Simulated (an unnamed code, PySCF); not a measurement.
Ga(H)2(Me)(OH2) (CH7GaO), SMILES O.[GaH2][CH3] (of its parts, which are bonded in the computed structure), neutral, multiplicity 1. Atoms are numbered in the order given.

```xyz
10

Ga     0.3880    -0.1324    -0.1208
H      1.1037    -0.8313     1.1103
H      1.2674     0.8482    -1.0046
C     -1.2458    -0.9339    -0.8834
H     -1.8064    -0.2103    -1.4968
H     -1.9164    -1.3168    -0.0975
H     -0.9830    -1.7844    -1.5353
O     -0.4642     1.4871     1.0992
H     -0.0880     2.3305     0.8125
H     -0.1831     1.3728     2.0174
```
Charge 0, spin multiplicity 1.

Geometry: ωB97X-D3(BJ)/def2-SVP.

Two levels are set side by side: PBE-D3(BJ)/def2-SVP (unnamed code) and ωB97X-D3(BJ)/def2-SVP (PySCF). Each level has its own optimised geometry; the coordinates shown are those of the second. Frequencies come from the Hessian of PySCF at each geometry. Differences are taken from unrounded values.

```csv
quantity,ωB97X-D3(BJ)
mean bond length (Å),1.398
bond Ga1–C4 (Å),1.973
bond Ga1–O8 (Å),2.199
bond Ga1–H2 (Å),1.586
bond Ga1–H3 (Å),1.586
bond C4–H5 (Å),1.102
bond C4–H6 (Å),1.102
bond C4–H7 (Å),1.103
bond O8–H9 (Å),0.967
bond O8–H10 (Å),0.967
highest harmonic wavenumber (cm⁻¹),3933
mean harmonic wavenumber (cm⁻¹),1362
zero-point energy (kcal/mol),46.74
```

Task: What does PBE-D3(BJ) give, and how far is it from ωB97X-D3(BJ)? (Estimate from the structure and the level; the computed values follow.)

Result: 
```json
[
 {"quantity": "mean bond length (Å)", "PBE-D3(BJ)": "1.410", "PBE-D3(BJ) minus ωB97X-D3(BJ)": "0.012"},
 {"quantity": "bond Ga1–C4 (Å)", "PBE-D3(BJ)": "1.984", "PBE-D3(BJ) minus ωB97X-D3(BJ)": "0.011"},
 {"quantity": "bond Ga1–O8 (Å)", "PBE-D3(BJ)": "2.229", "PBE-D3(BJ) minus ωB97X-D3(BJ)": "0.030"},
 {"quantity": "bond Ga1–H2 (Å)", "PBE-D3(BJ)": "1.599", "PBE-D3(BJ) minus ωB97X-D3(BJ)": "0.012"},
 {"quantity": "bond Ga1–H3 (Å)", "PBE-D3(BJ)": "1.599", "PBE-D3(BJ) minus ωB97X-D3(BJ)": "0.012"},
 {"quantity": "bond C4–H5 (Å)", "PBE-D3(BJ)": "1.108", "PBE-D3(BJ) minus ωB97X-D3(BJ)": "0.007"},
 {"quantity": "bond C4–H6 (Å)", "PBE-D3(BJ)": "1.108", "PBE-D3(BJ) minus ωB97X-D3(BJ)": "0.007"},
 {"quantity": "bond C4–H7 (Å)", "PBE-D3(BJ)": "1.110", "PBE-D3(BJ) minus ωB97X-D3(BJ)": "0.007"},
 {"quantity": "bond O8–H9 (Å)", "PBE-D3(BJ)": "0.977", "PBE-D3(BJ) minus ωB97X-D3(BJ)": "0.010"},
 {"quantity": "bond O8–H10 (Å)", "PBE-D3(BJ)": "0.977", "PBE-D3(BJ) minus ωB97X-D3(BJ)": "0.010"},
 {"quantity": "highest harmonic wavenumber (cm⁻¹)", "PBE-D3(BJ)": "3769", "PBE-D3(BJ) minus ωB97X-D3(BJ)": "-164"},
 {"quantity": "mean harmonic wavenumber (cm⁻¹)", "PBE-D3(BJ)": "1309", "PBE-D3(BJ) minus ωB97X-D3(BJ)": "-53"},
 {"quantity": "zero-point energy (kcal/mol)", "PBE-D3(BJ)": "44.91", "PBE-D3(BJ) minus ωB97X-D3(BJ)": "-1.83"}
]
```

Exact exchange shortens and stiffens bonds; PBE has none. Differences between two approximate levels are no errors against the true value.
